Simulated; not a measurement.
Coupled-cluster diagnostics for Sn(vinyl)(NHEt)3 (C8H21N3Sn).

Geometry of the singlet (PBE-D4/def2-SVP):

```tsv
atom	x (Å)	y (Å)	z (Å)
Sn1	0.007	-0.007	0.084
C2	-0.422	-0.339	2.172
C3	-0.581	-1.596	2.628
H4	-0.518	0.518	2.863
H5	-0.494	-2.468	1.956
H6	-0.807	-1.810	3.689
N7	0.560	-1.874	-0.607
C8	0.560	-2.135	-2.042
C9	1.715	-1.508	-2.833
H10	1.416	-2.223	-0.157
H11	0.560	-3.238	-2.210
H12	-0.403	-1.760	-2.452
H13	1.674	-0.398	-2.782
H14	1.681	-1.794	-3.906
H15	2.700	-1.829	-2.431
N16	1.301	1.581	-0.270
C17	1.739	2.410	0.849
C18	2.750	1.771	1.810
H19	2.103	1.279	-0.838
H20	2.172	3.357	0.447
H21	0.839	2.731	1.422
H22	2.324	0.863	2.290
H23	3.054	2.473	2.615
H24	3.669	1.463	1.268
N25	-1.585	0.428	-1.152
C26	-2.937	-0.003	-0.816
C27	-3.629	0.776	0.309
H28	-1.554	1.418	-1.429
H29	-3.570	0.049	-1.735
H30	-2.903	-1.084	-0.550
H31	-3.071	0.674	1.264
H32	-4.666	0.417	0.480
H33	-3.685	1.858	0.063
```

In the def2 sets Sn takes a core potential; there is no spin–orbit coupling. Correlated methods freeze 15 core orbitals; core or outer-core shells of Sn are correlated, in sets that lack core-valence functions.

Task: Estimate the CCSD(T) correlation energy, the shares of MP2 and (T), T1 and the reference's ⟨S²⟩ for: charge 0, singlet, own geometry in def2-SVP; and the rough time on 2 threads of AMD EPYC 7R13 on a shared host and a share (18 GiB) of an NVIDIA H100 80GB HBM3.

Result: 
```json
{"state": "charge 0, singlet, own geometry", "basis": "def2-SVP", "correlation (eV)": "-53.528", "MP2 share (%)": "90.0", "(T) share (%)": "3.2", "T1": "0.011", "⟨S²⟩ (pure)": "0.00 (0.00)", "wall time": "22 s", "remarks": "restricted SCF unstable"}
```
Customary marks for T1 are 0.02 (closed shells), 0.045 (open shells) and about 0.05 (3d metals). T1 stays under 0.02 throughout.
